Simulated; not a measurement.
Two isomers of C7H12: A = `C[C@@]12CCC[C@@H]1C2`, B = `CC=C1CCCC1`.

Program: an electronic-structure code. Geometries: PBE0-D4/def2-TZVP. ΔE: electronic, gas phase. CBS: MP2 limit from def2 TZ/QZ plus the TZ coupled-cluster correction, frozen cores. Functionals use def2-TZVPP. B3LYP here is the variant with VWN-RPA as its local correlation; programs differ in this.

Which isomer does CCSD(T)/CBS put lower? Give the gap. (Best estimate.)

Computed: B, by 4.2 kcal/mol.

Give E(B) − E(A) in kcal/mol with LDA (SPW92), BLYP-D4, ωB97M-V, CCSD/def2-TZVPP, B3LYP, PBE-D4, MP2/def2-TZVPP. (An estimate is asked.)

The calculation gave: LDA (SPW92) -0.1, BLYP-D4 -9.0, ωB97M-V -3.1, CCSD/def2-TZVPP -4.1, B3LYP -8.0, PBE-D4 -3.8, MP2/def2-TZVPP -1.2. None reverses the order clearly.

Largest T1 diagnostic: 0.010.

From r2SCAN to r2SCAN0 (25 % exact exchange), in def2-TZVPP and without D4, E(B) − E(A) moves by +1.5 kcal/mol. At CCSD(T), def2-SVP lies +2.0 kcal/mol from the extrapolated value and def2-TZVPP +0.1 kcal/mol.

Wall-clock times of runs on species here (19 atoms): BLYP-D4/def2-TZVPP single point (2 runs), 3.8 to 4.4 s each; CCSD(T)/def2-TZVPP single point (2 runs), 13 to 17 s each. They ran on one NVIDIA H100 GPU, with 2 threads of AMD EPYC 7R13. The hosts and some GPUs were shared, so the times are rough. The program was a development build.
